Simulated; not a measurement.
H3B2, SMILES `[BH-]B` (charge -1, multiplicity 1).

Cartesian coordinates (Å):
SMILES: B[BH-]
```xyz
5

B      0.9275    -0.0929    -0.0246
B     -0.5895     0.0587     0.0160
H      2.1179    -0.2115    -0.0566
H     -1.1217     1.1430     0.1734
H     -1.3342    -0.8972    -0.1082
```
Charge -1, spin multiplicity 1.

### Question
Give the natural occupations of the active orbitals, the CASSCF energy and the corrected energy for frozen-core SC-NEVPT2@CASSCF(2e,2o)/aug-cc-pVTZ // PBE0-D3(BJ)/def2-TZVPD.

### Answer

natural occupations: 1.94, 0.06
CASSCF energy: -51.0436 Ha
corrected energy: -51.2622 Ha
